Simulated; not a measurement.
Lr4+, 99 electrons, occupied as [Rn] 5f13.

All-electron calculation, scalar-relativistic Kohn-Sham, r2SCAN, spin-polarised, spherical densities, finite nucleus; open shells are filled with parallel spins first (spin-orbit coupling, left out, can overturn this in heavy ions); meta-GGA in the generalised Kohn-Sham scheme; Fermi nuclear charge, rms radius 5.95 fm (estimated from 0.836 A^(1/3) + 0.57 fm). Program: a radial shooting solver on a logarithmic mesh with Libxc functionals.

Energy parts (hartree):
part                       energy
total                 -37493.4071
kinetic                46612.1362
electron-nucleus      -97080.2733
Hartree                13555.3327
exchange-correlation    -580.6028

Orbitals (lengths in bohr, moments of r in powers of bohr; r(max) is where P^2 peaks):
orbital  occ.  eigenvalue (hartree)    r(max)      <r^2>   <1/r>
1s down     1             -5657.663  0.006490  0.0001869   153.0
1s up       1             -5657.663  0.006490  0.0001869   153.0
2s up       1             -1109.844   0.04014   0.002747   36.17
2s down     1             -1109.844   0.04014   0.002747   36.17
2p up       3             -879.2782   0.03566   0.002641   27.99
2p down     3             -879.2781   0.03566   0.002641   27.99
3s up       1             -291.8151    0.1147    0.01766   13.15
3s down     1             -291.8058    0.1147    0.01766   13.15
3p up       3             -229.2303    0.1205    0.01999   10.91
3p down     3             -229.2202    0.1205    0.01999   10.91
3d up       5             -184.1150   0.09926    0.01687   9.950
3d down     5             -184.1073   0.09926    0.01687   9.950
4s up       1             -80.56992    0.2543    0.07965   5.761
4s down     1             -80.56578    0.2543    0.07966   5.760
4p up       3             -60.18169    0.2774    0.09633   4.896
4p down     3             -60.17939    0.2774    0.09633   4.896
4d up       5             -42.90049    0.2799     0.1041   4.406
4d down     5             -42.89733    0.2799     0.1041   4.405
4f up       7             -25.79607    0.2388    0.09726   4.059
4f down     7             -25.78861    0.2389    0.09725   4.059
5s up       1             -20.15506    0.5156     0.3224   2.668
5s down     1             -20.13193    0.5154     0.3221   2.670
5p up       3             -13.60253    0.5794     0.4189   2.252
5p down     3             -13.57119    0.5791     0.4185   2.254
5d up       5              -7.57957    0.6426     0.5574   1.904
5d down     5              -7.54388    0.6422     0.5573   1.905
6s up       1              -4.22690     1.068      1.501   1.152
6s down     1              -4.20253     1.069      1.507   1.149
6p up       3              -2.63235     1.293      2.307  0.9000
6p down     3              -2.61770     1.295      2.320  0.8968
5f up       7              -2.05229    0.7561      1.069   1.388
5f down     6              -2.01956    0.7563      1.079   1.385

The highest occupied level is 5f down at -54.955 eV. The density falls to 0.001 e/bohr^3 at r = 3.05 bohr. For comparison, the ionisation energy in NIST's Atomic Spectra Database is 56 eV (theoretical). In exact Kohn-Sham theory the highest level is minus the ionisation energy, but local and semilocal functionals leave it too shallow, through self-interaction and a potential that decays too fast; potentials with the right tail come closer. Spin moment in Bohr magnetons: 1. Summed over all electrons, <r^2> = 43.06 bohr^2, which gives a Langevin (diamagnetic) susceptibility term of -34.1 x 10^-6 cm^3/mol.

Timing: the calculation behind this needed 0.34 s of wall time on one thread (processor not recorded).
